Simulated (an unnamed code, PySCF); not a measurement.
Input for PySCF:
```python
from pyscf import gto, scf, dft

mol = gto.M(
    atom='''
C    -0.000000   -0.000000   -0.508461
O     0.000000    0.000000    0.582131
H    -0.000000   -0.000000   -1.606281
''',
    basis='def2-tzvp',
    charge=1,
    spin=0,
    verbose=4,
)

mf = dft.RKS(mol)
mf.xc = 'revpbe'
mf.grids.atom_grid = (99, 590)
mf.grids.prune = None
mf.kernel()
```

Q: Write the same job for the unnamed code.

A: Several could match; the one computed here: 
Unnamed-code input:
```yaml
crystal:
  periodic: [false, false, false]
  atoms:
    - {symbol: C, position_ang: [-0.00000000, -0.00000000, -0.50846059]}
    - {symbol: O, position_ang: [0.00000000, 0.00000000, 0.58213056]}
    - {symbol: H, position_ang: [-0.00000000, -0.00000000, -1.60628100]}
basis:
  gaussian:
    orbitals: def2-TZVP
hamiltonian:
  xc: revpbe
total_charge: 1
accuracy: high
```

Both were run: PySCF gave -113.568518 Eh and the unnamed code -113.568518 Eh, 0.000 mEh apart.
